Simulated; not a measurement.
Reactions of C$_{3}$H$_{6}$O$_{2}$, SMILES `COCC=O`.

Program: an electronic-structure code. Geometries: PBE0-D4/def2-TZVP. ΔE: electronic, gas phase. CBS: MP2 limit from def2 TZ/QZ plus the TZ coupled-cluster correction, frozen cores. This one scheme is used for every species. Functionals use def2-TZVPP. Triplets are unrestricted, without spin–orbit coupling. One conformer a species, not always the lowest.

```tsv
reaction	r2SCAN-D4 (kcal/mol)	PBE0-D4 (kcal/mol)
`COCC=O` + `SS` → `COCSS` + `C=O`	3.4	3.6
`COCC=O` + `O=CO` → `COCOC=O` + `C=O`	11.2	12.0
`COCC=O` + `OB([SiH3])Cl` → `COB([SiH3])Cl` + `O=CCO`	-1.4	-1.3
`COCC=O` → `C=COCO`	0.0	0.4
`COCC=O` + HCl → `O=CCCl` + CH₃OH	-0.7	-1.2
`COCC=O` + `NCF` → `O=CNCF` + `COC`	-12.7	-12.1
`COCC=O` → `COC=O` + `[CH2]` (triplet)	73.3	79.3
`COCC=O` → `CO/C=C/O`	7.8	7.7
`COCC=O` + `C#CC(=O)O` → `C#CC(=O)OC` + `O=CCO`	-4.0	-3.5
`COCC=O` → `[CH2]` (triplet) + `O=CCO`	85.5	90.1
```

(1) Give the CCSD(T)/CBS values in the same order. (An estimate is asked.)

Largest T1 diagnostic: 0.016, for `C#CC(=O)O`.

## Answers

(1) Computed: 3.4, 10.9, -0.8, 0.2, -1.4, -9.7, 81.0, 8.4, -3.4, 91.1 kcal/mol.

Wall-clock times of runs on species here: PBE0-D4/def2-TZVP vibrational analysis (17 runs), 1.5 s to 3.2 min each. They ran on 2 to 4 threads of various AMD EPYC, Arm Neoverse and Intel Xeon processors (where recorded). Some shared hosts; development build.
